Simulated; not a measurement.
Reaction (formal hydrolysis of a Ga–Se bond): `C[O][GaH][SeH]` + H₂O → `C[O][GaH][OH]` + H₂Se

Isolated molecules relaxed with PBE0-D4/def2-TZVP; ΔE leaves out vibrations. CBS: MP2 limit from def2 TZ/QZ plus the TZ coupled-cluster correction, frozen cores. This one scheme is used for every species. Functionals use def2-TZVPP. For Ga, Se outer-core shells are correlated without core-valence functions, which leaves a few kJ/mol of doubt a bond. Scalar relativity is left out up to krypton. Each species was taken in one conformer, which may not be the lowest.

**Question.** Is it downhill or uphill in electronic energy at CCSD(T)/CBS, and by how much? (An estimate is asked.)

**Answer.** The calculation gave: Uphill: ΔE = +47.4 kJ/mol.

**Question.** What do these levels give: r2SCANh-D4, r2SCAN, LC-ωPBE, HF/def2-TZVPP, CCSD/def2-TZVPP, CCSD(T)/def2-TZVPP? (Estimate.)

**Answer.** The program gave: r2SCANh-D4 46.0, r2SCAN 43.6, LC-ωPBE 39.7, HF/def2-TZVPP 41.0, CCSD/def2-TZVPP 40.8, CCSD(T)/def2-TZVPP 41.4 kJ/mol.

Largest T1 diagnostic among the species: 0.015.

From BLYP to BHLYP (50 % exact exchange), in def2-TZVPP and without D4, ΔE moves by +5.1 kJ/mol. The D4 term adds +3.8 kJ/mol with B3LYP and +2.1 kJ/mol with PBE0; it sums over pairs of atoms, weighted by their polarisabilities, and B3LYP, whose exchange is more repulsive, gets the larger term. At CCSD(T), def2-SVP lies −16.9 kJ/mol from the extrapolated value and def2-TZVPP −6.0 kJ/mol.

B3LYP here is the variant with VWN-RPA as its local correlation; programs differ in this.

Wall-clock times of runs on species here (3 to 9 atoms): PBE0-D4/def2-TZVPP single point (4 runs), 0.2 to 7 s each on 2 to 4 threads; PBE0-D4/def2-TZVP vibrational analysis (4 runs), 0.8 s to 2.5 min each on 2 to 4 threads, plus one NVIDIA H100 GPU for one of the runs. They ran on AMD EPYC 7R13 or Arm Neoverse V1 (where recorded). Some hosts and some GPUs were shared with other jobs. The program was a development build.
